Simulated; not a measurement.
A set of 12 reactions (hydrolysis), with CCSD(T)/CBS values in kJ/mol:

| reaction | ΔE |
| --- | --- |
| `[CH3][AlH][CH]=O` + H₂O → `O=[CH][AlH][OH]` + CH₄ | -146.4 |
| `O[Si](O)(O)O[SiH2]F` + H₂O → `O[SiH2]O[Si](O)(O)O` + H–F | 37.3 |
| `[OH][Ge][SH]` + H₂O → `[OH][Ge][OH]` + H₂S | 14.1 |
| `BO[SiH](C)F` + H₂O → `BO[SiH](O)F` + CH₄ | -109.5 |
| `BN[SiH2]NC` + H₂O → `BN[SiH2]O` + CH₃NH₂ | -38.7 |
| `CC(C)[O][AlH2]` + H₂O → `CC(O)[O][AlH2]` + CH₄ | 6.0 |
| `N#COCN` + H₂O → `N#COCO` + NH₃ | 26.4 |
| `NC[NH][AlH2]` + H₂O → `OC[NH][AlH2]` + NH₃ | 2.5 |
| `BCB(C)Cl` + H₂O → `BCB(C)O` + HCl | -36.2 |
| `CO[SiH2][SeH]` + H₂O → `O[SiH2][SeH]` + CH₃OH | 1.0 |
| `[OH][W]([OH])([F])([F])([F])[Cl]` + H₂O → `[OH][W]([OH])([OH])([F])([F])[Cl]` + H–F | 9.7 |
| `C[SiH](N)N` + H₂O → `C[SiH](N)O` + NH₃ | -45.5 |

Gas-phase electronic energies from the program, PBE0-D4/def2-TZVP geometries. CCSD(T)/CBS adds triple-zeta CCSD(T) − MP2 to the extrapolated MP2 energy (def2 sets, frozen cores). This one scheme is used for every species. DFT in def2-TZVPP. B3LYP here is the variant with VWN-RPA as its local correlation; programs differ in this. Elements past krypton have def2 core potentials. For Ge, Se, W outer-core shells are correlated without core-valence functions, which leaves a few kJ/mol of doubt a bond. Scalar relativity is left out up to krypton. Each species was taken in one conformer, which may not be the lowest.

Task: Give the mean, mean absolute and largest difference (level minus CCSD(T)/CBS, kJ/mol) for: r2SCAN-D4, B3LYP-D4, ωB97X-V, ωB97M-V, PBE, r2SCAN, PBE0, MP2/def2-TZVPP, SCS-MP2/def2-TZVPP, CCSD(T)/def2-TZVPP, HF/def2-QZVPP, HF/CBS(def2), MP2/CBS(def2), CCSD/CBS(def2). (Estimate.)

Result: the program gave:
| level | mean | mean absolute | largest |
| --- | --- | --- | --- |
| r2SCAN-D4 | -2.9 | 5.2 | -12.8 |
| B3LYP-D4 | -2.6 | 4.5 | 10.5 |
| ωB97X-V | -3.1 | 5.1 | 12.0 |
| ωB97M-V | -2.7 | 4.4 | 10.2 |
| PBE | -1.2 | 5.1 | -13.0 |
| r2SCAN | -3.4 | 5.9 | -13.8 |
| PBE0 | -0.9 | 4.2 | -10.1 |
| MP2/def2-TZVPP | -1.7 | 2.0 | -6.1 |
| SCS-MP2/def2-TZVPP | -3.6 | 3.9 | -8.6 |
| CCSD(T)/def2-TZVPP | -2.8 | 3.1 | -5.3 |
| HF/def2-QZVPP | -6.9 | 12.2 | -19.8 |
| HF/CBS(def2) | -6.8 | 12.2 | -19.9 |
| MP2/CBS(def2) | 1.1 | 2.7 | 6.1 |
| CCSD/CBS(def2) | -0.5 | 1.1 | 2.3 |

The largest T1 diagnostic in the set is 0.022, for `[OH][W]([OH])([OH])([F])([F])[Cl]` (customary mark 0.02).

CCSD(T)/CBS is a level of theory with its own doubt, and the functionals carry their triple-zeta basis error, so these figures describe this set and don't rank the functionals.

Wall-clock times of runs on species here (2 to 14 atoms): PBE0-D4/def2-TZVPP single point (32 runs), 0.15 to 20 s each on 2 to 4 threads, plus one NVIDIA H100 GPU for 3 of the runs; CCSD(T)/def2-QZVPP single point (7 runs), 0.75 to 87 s each on 2 threads; MP2/def2-QZVPP single point (25 runs), 4.9 to 40 s each on 2 to 4 threads, plus one NVIDIA H100 GPU for 4 of the runs; PBE0-D4/def2-TZVP vibrational analysis (26 runs), 0.8 s to 4.3 min each on 2 to 4 threads, plus one NVIDIA H100 GPU for one of the runs. They ran on various AMD EPYC and Arm Neoverse processors (where recorded). Some hosts and some GPUs were shared, and the program was a development build.
